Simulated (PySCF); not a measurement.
Intended: CH3S (SMILES [CH2]S), doublet, at a GFN2-xTB geometry, CCSD/def2-SV(P) run with PySCF.

PySCF was given this input:
```python
from pyscf import gto, scf, cc

mol = gto.M(
    atom='''
C 
S  1 1.710779
H  1 1.070859 2 115.317960
H  1 1.070235 3 120.177564 2 154.569484
H  2 1.335256 1 97.323154 4 24.833413
''',
    basis='def2-sv(p)',
    spin=1,
    verbose=4,
)

mf = scf.UHF(mol)
mf.kernel()

mycc = cc.CCSD(mf, frozen=12)
mycc.kernel()
print('E(CCSD) = %.10f' % mycc.e_tot)
mf.analyze()
```

What the program printed (banner, timings and long lists left out):

```
PySCF version 2.14.0

[INPUT] verbose = 4
[INPUT] num. atoms = 5
[INPUT] num. electrons = 25
[INPUT] charge = 0
[INPUT] spin (= nelec alpha-beta = 2S) = 1
[INPUT] symmetry False subgroup None
[INPUT] Mole.unit = angstrom
[INPUT] Symbol           X                Y                Z      unit          X                Y                Z       unit  Magmom
[...]
nuclear repulsion = 51.0671581439959
number of shells = 20
number of NR pGTOs = 72
number of NR cGTOs = 38
basis = def2-sv(p)
ecp = {}

******** <class 'pyscf.scf.uhf.UHF'> ********
method = UHF
initial guess = minao
damping factor = 0
level_shift factor = 0
DIIS = <class 'pyscf.scf.diis.CDIIS'>
diis_start_cycle = 1
diis_space = 8
diis_damp = 0
SCF conv_tol = 1e-09
SCF conv_tol_grad = None
SCF max_cycles = 50
direct_scf = True
direct_scf_tol = 1e-13
number electrons alpha = 13  beta = 12
Set gradient conv threshold to 3.16228e-05
init E= -436.981219228405

cycle= 1 E= -436.889918822235  delta_E= 0.0913  |g|= 0.186  |ddm|= 1.51
cycle= 2 E= -436.919732262464  delta_E= -0.0298  |g|= 0.0673  |ddm|= 0.245
cycle= 3 E= -436.924058160013  delta_E= -0.00433  |g|= 0.0318  |ddm|= 0.0926
cycle= 4 E= -436.925433433481  delta_E= -0.00138  |g|= 0.013  |ddm|= 0.0556
cycle= 5 E= -436.925852036666  delta_E= -0.000419  |g|= 0.00714  |ddm|= 0.0317
cycle= 6 E= -436.926003289725  delta_E= -0.000151  |g|= 0.00218  |ddm|= 0.0274
cycle= 7 E= -436.926015792315  delta_E= -1.25e-05  |g|= 0.000632  |ddm|= 0.00848
cycle= 8 E= -436.926016660658  delta_E= -8.68e-07  |g|= 0.000238  |ddm|= 0.0022
cycle= 9 E= -436.926016808749  delta_E= -1.48e-07  |g|= 8.55e-05  |ddm|= 0.00101
cycle= 10 E= -436.926016829856  delta_E= -2.11e-08  |g|= 2.69e-05  |ddm|= 0.000432
cycle= 11 E= -436.926016831752  delta_E= -1.9e-09  |g|= 1.08e-05  |ddm|= 0.000123
cycle= 12 E= -436.926016832031  delta_E= -2.79e-10  |g|= 4.59e-06  |ddm|= 4.34e-05
Extra cycle  E= -436.926016832065  delta_E= -3.35e-11  |g|= 3.06e-06  |ddm|= 8.34e-06
converged SCF energy = -436.926016832065  <S^2> = 0.76458179  2S+1 = 2.014529

******** <class 'pyscf.cc.uccsd.UCCSD'> ********
CC2 = 0
CCSD nocc = (np.int64(1), np.int64(0)), nmo = (26, 26)
frozen orbitals 12
max_cycle = 50
direct = 0
conv_tol = 1e-07
conv_tol_normt = 1e-06
diis_space = 6
diis_start_cycle = 0
diis_start_energy_diff = 1e+09
Init t2, MP2 energy = -3.7326765165446e-32
Init E_corr(UCCSD) = -4.1571452582131e-13
cycle = 1  E_corr(UCCSD) = -6.35796549812762e-13  dE = -2.20082024e-13  norm(t1,t2) = 4.71626e-07
[...]
E(UCCSD) = -436.9260168320652  E_corr = -6.357965498127615e-13
E(CCSD) = -436.9260168321
Total Energy =                        -436.926016832064590
[...]
DFT Exchange-Correlation Energy =      -31.283953121615070
**** MO energy ****
                             alpha | beta                alpha | beta
[...]
To work with the spin densities directly, `use mulliken_meta_spin()` only printing them here.

 ** Mulliken spin pop alpha/beta on meta-lowdin orthogonal AOs **
 ** Mulliken Spin Density (per AO)  **
spin_pop of  0 C 1s       -0.00001
spin_pop of  0 C 2s        0.08869
spin_pop of  0 C 3s       -0.00043
spin_pop of  0 C 2px       0.05375
spin_pop of  0 C 2py       0.80062
spin_pop of  0 C 2pz       0.07242
spin_pop of  0 C 3px       0.00001
spin_pop of  0 C 3py       0.00889
spin_pop of  0 C 3pz       0.00037
spin_pop of  0 C 3dxy     -0.00047
spin_pop of  0 C 3dyz     -0.00034
spin_pop of  0 C 3dz^2    -0.00055
spin_pop of  0 C 3dxz      0.00004
spin_pop of  0 C 3dx2-y2   -0.00115
spin_pop of  1 S 1s       -0.00000
spin_pop of  1 S 2s       -0.00000
spin_pop of  1 S 3s        0.00470
spin_pop of  1 S 4s        0.00054
spin_pop of  1 S 2px      -0.00000
spin_pop of  1 S 2py       0.00000
spin_pop of  1 S 2pz      -0.00000
spin_pop of  1 S 3px      -0.04305
spin_pop of  1 S 3py       0.11210
spin_pop of  1 S 3pz      -0.00546
spin_pop of  1 S 4px       0.00003
spin_pop of  1 S 4py       0.00101
spin_pop of  1 S 4pz       0.00001
spin_pop of  1 S 3dxy      0.00129
spin_pop of  1 S 3dyz      0.00009
spin_pop of  1 S 3dz^2    -0.00026
spin_pop of  1 S 3dxz      0.00015
spin_pop of  1 S 3dx2-y2    0.00059
spin_pop of  2 H 1s       -0.04790
spin_pop of  2 H 2s        0.00016
spin_pop of  3 H 1s       -0.04508
spin_pop of  3 H 2s        0.00018
spin_pop of  4 H 1s       -0.00093
spin_pop of  4 H 2s       -0.00000
 ** Mulliken Spin Density (per atom)  **
spin density of  0 C =      1.02183
spin density of  1 S =      0.07174
spin density of  2 H =     -0.04773
spin density of  3 H =     -0.04490
spin density of  4 H =     -0.00093
 ** Mulliken pop alpha/beta on meta-lowdin orthogonal AOs **
 ** Mulliken pop       alpha | beta **
[...]
In total            13.00000 | 12.00000
 ** Mulliken atomic charges   ( Nelec_alpha | Nelec_beta ) **
charge of  0C =     -0.30936  (     3.66560      2.64377 )
charge of  1S =      0.04887  (     8.01143      7.93970 )
charge of  2H =      0.10476  (     0.42375      0.47149 )
charge of  3H =      0.10024  (     0.42743      0.47233 )
charge of  4H =      0.05549  (     0.47179      0.47272 )
Dipole moment(X, Y, Z, Debye): -0.66733, -0.36790, -0.90293
```

Question: Find the mistake and give the fix.

Answer: frozen counts orbitals, but it was given the number of core electrons, 12. Freezing 12 orbitals of each spin leaves one active electron, so the correlation energy is zero and the result is just the UHF energy. The run ends without an error, but with the wrong result: -436.92602 Eh against -437.20050 Eh for the correct input (172.2 kcal/mol). Mend: give the number of core orbitals, or none as in the mended run.
```diff
-mycc = cc.CCSD(mf, frozen=12)
+mycc = cc.CCSD(mf)
 mycc.kernel()
```
